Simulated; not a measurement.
Harmonic frequencies (cm⁻¹) at PBE0-D4/def2-TZVP from the program: 71, 158, 237, 302, 321, 375, 483, 496, 539, 616, 767, 900, 920, 1128, 1184, 1243, 1412, 2652, 2684, 3109, 3734.

Each molecule was computed in one conformer, which needn't be the lowest.

(1) Which molecule is it?
A. `OC(S)SS`
B. `C=NC[SeH]`
C. `N=C[SiH](O)Br`
D. `[CH3][GaH][CH2]Cl`

Results:

(1) A.

Wall times of runs on species here: PBE0-D4/def2-TZVP vibrational analysis (4 runs), 75 s to 2.5 min each. They ran on 4 threads of Arm Neoverse V2 or Intel Xeon Platinum 8175M (where recorded). Some shared hosts; development build.
